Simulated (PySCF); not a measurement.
Isomers of C9H12O, one GFN2-xTB conformer each. Single-point energies are computed at PBE0/pcSseg-1 (PySCF, gas phase, no added dispersion term), electronic only.

Question: Rank them by PBE0/pcSseg-1 energy, lowest first (kcal/mol).
A. `[CH3:1][CH2:2][c:3]1[cH:4][cH:5][cH:6][cH:7][c:8]1[O:9][CH3:10]` with C1–C2–C3–C4 95°, C7–C8–O9–C10 1° (2-ethylanisole)
B. `[CH3:1][O:2][C:3]1=[CH:4][C:5]2([CH2:6][CH2:7]2)[C:8]([CH3:9])=[CH:10]1` with C1–O2–C3–C4 0°
C. `[CH:1]#[C:2]/[CH:3]=[C:4]1\[CH2:5][CH2:6][CH2:7][C@H:8]1[CH2:9][OH:10]` with C7–C8–C9–O10 -169°, C8–C9–O10–H 59°, C3–C4–C5–C6 -169°, C4–C5–C6–C7 -31°, C5–C6–C7–C8 40°, C6–C7–C8–C9 -156°
D. `[CH2:1]=[CH:2][O:3]/[CH:4]=[C:5](/[CH3:6])[C:7](=[CH2:8])[CH:9]=[CH2:10]` with C1–C2–O3–C4 180°, C2–O3–C4–C5 179°, C4–C5–C7–C8 -159°, C5–C7–C9–C10 -140°
E. `[CH3:1][CH2:2][O:3][c:4]1[cH:5][cH:6][c:7]([CH3:8])[cH:9][cH:10]1` with C1–C2–O3–C4 180°, C2–O3–C4–C5 180° (4-methylphenetole)
F. `[O:1]=[C:2]1[CH:3]=[CH:4][C@@H:5]([CH:6]2[CH2:7][CH2:8][CH2:9]2)[CH2:10]1` with C4–C5–C6–C7 -70°, O1–C2–C3–C4 177°, C3–C4–C5–C6 -116°, C5–C6–C7–C8 -131°, C6–C7–C8–C9 11°
G. `[CH3:1][CH2:2][O:3][c:4]1[cH:5][cH:6][cH:7][cH:8][c:9]1[CH3:10]` with C1–C2–O3–C4 180°, C2–O3–C4–C5 0° (2-methylphenetole)
H. `[CH3:1][CH2:2][c:3]1[cH:4][cH:5][c:6]([O:7][CH3:8])[cH:9][cH:10]1` with C1–C2–C3–C4 89°, C5–C6–O7–C8 -1°

Answer: G (0.0), E (1.1), A (3.8), H (4.6), F (22.9), B (41.3), C (56.2), D (66.8).

As drawn, the lowest has an aromatic ring, which the highest lacks; the highest has a C=C bond outside aromatic rings, which the lowest lacks. Neighbours under 2.5 kcal/mol apart (CCOc1ccccc1C and CCOc1ccc(C)cc1; CCc1ccccc1OC and CCc1ccc(OC)cc1) can change places with a better method, another conformer or zero-point energy. GFN2-xTB itself gives, in the same order: 0.2, 0.0, 1.6, 1.2, 16.1, 26.0, 48.3, 65.7. GFN2-xTB puts CCOc1ccc(C)cc1 lowest instead; measured from each level's own lowest isomer, the values differ by up to 15.3 kcal/mol (COC1=CC2(CC2)C(C)=C1: 26.0 against 41.3).

Q: Which frontier levels, dipoles and rotational constants go with these structures?

A: 
```tsv
SMILES	HOMO (eV, PBE0/pcSseg-1)	LUMO (eV)	dipole (D)	A, B, C (MHz)
CCOc1ccccc1C	-6.28	0.07	1.39	2508, 917.4, 680.2
CCOc1ccc(C)cc1	-6.17	-0.08	1.23	4729, 639.1, 569.0
CCc1ccccc1OC	-6.32	-0.02	1.35	1556, 1413, 792.2
CCc1ccc(OC)cc1	-6.20	-0.10	1.28	3902, 691.4, 625.0
O=C1C=C[C@@H](C2CCC2)C1	-7.04	-1.33	3.97	3517, 759.9, 667.4
COC1=CC2(CC2)C(C)=C1	-5.65	-0.18	1.41	2541, 940.9, 731.9
C#C/C=C1\CCC[C@H]1CO	-6.49	-0.62	2.72	1661, 1065, 677.1
C=CO/C=C(/C)C(=C)C=C	-5.95	-0.79	1.75	1861, 935.9, 639.1
```

Q: As an exercise, what shares would exp(−E/RT) give at 1000 K from these electronic energies alone (no entropy, no degeneracies)?

A: RT = 1.987 kcal/mol: CCOc1ccccc1C 55.1 %, CCOc1ccc(C)cc1 31.1 %, CCc1ccccc1OC 8.2 %, CCc1ccc(OC)cc1 5.5 %, O=C1C=C[C@@H](C2CCC2)C1 under 0.1 %, COC1=CC2(CC2)C(C)=C1 under 0.1 %, C#C/C=C1\CCC[C@H]1CO under 0.1 %, C=CO/C=C(/C)C(=C)C=C under 0.1 %.

Timing: 8 timed runs behind this (PBE0/pcSseg-1 NMR shielding; inputs of 22 atoms) took 37 s to 2.6 min of wall time each (median 58 s), on one thread of Arm Neoverse V1 or Arm Neoverse V2 (where recorded). Some hosts were shared with other jobs.
